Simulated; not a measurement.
Geometry (Å), basis cc-pVTZ:
```xyz
7

C     -0.39559     1.04640    -0.09293
C     -1.18815    -0.22778     0.08963
C      0.35181    -0.04602    -0.01413
O      1.41250    -0.69974    -0.00038
H     -0.51136     2.11496    -0.20352
H     -1.74776    -0.67517    -0.74820
H     -1.64931    -0.47743     1.05932
```

Output of a run of the program:

```
WARN dft: RAYON_NUM_THREADS=4 ignored (pool sized by the plan → 4); use --threads N
Functional definition: PBE
integrals: 0.18 GiB planned
939 factors; integrals over basis functions are off by at most 1.2e-3 eV
mean field: 0.74 GiB planned
mean field evaluation 1: about -5195.7575 eV, gradient 4.6e1 eV
mean field evaluation 2: about -5195.7536 eV, gradient 4.6e1 eV
mean field evaluation 4: about -5199.1329 eV, gradient 2.8e1 eV
mean field evaluation 8: about -5200.7288 eV, gradient 2.3e-1 eV
mean field evaluation 16: about -5200.7287 eV, gradient 7.3e-6 eV
mean field -5200.72874462 eV, -191.1232561843 hartree, gradient 8.0e-6 eV, S^2 0.000000; 0 other end points of the search recorded, 0 dependent functions left out
4 core orbitals not correlated
reference -5173.74624800 eV, -190.1316677229 hartree; 11, 11 occupied and 147, 147 virtual orbitals, 939 factors
Total energy: -5204.86856467 eV, -191.2753917650 hartree
```

Problem. Write an input that produces this run.

Solution. This is not unique; one that fits is 
Input:
```yaml
crystal:
  periodic: [false, false, false]
  atoms:
    - {symbol: C, position_ang: [-0.39558635, 1.04640118, -0.09293006]}
    - {symbol: C, position_ang: [-1.18815432, -0.22778082, 0.08963297]}
    - {symbol: C, position_ang: [0.35181269, -0.04602439, -0.01412671]}
    - {symbol: O, position_ang: [1.41250103, -0.69974199, -0.00038146]}
    - {symbol: H, position_ang: [-0.51136367, 2.11496173, -0.20352438]}
    - {symbol: H, position_ang: [-1.74776241, -0.67517187, -0.74820044]}
    - {symbol: H, position_ang: [-1.64931435, -0.47742971, 1.05931933]}
basis:
  gaussian:
    orbitals: cc-pVTZ
hamiltonian:
  xc: pbe
total_charge: -1
magnetization: {spin_polarized: false}
correlation: {method: rpa, electrons: outside_noble_gas}
```
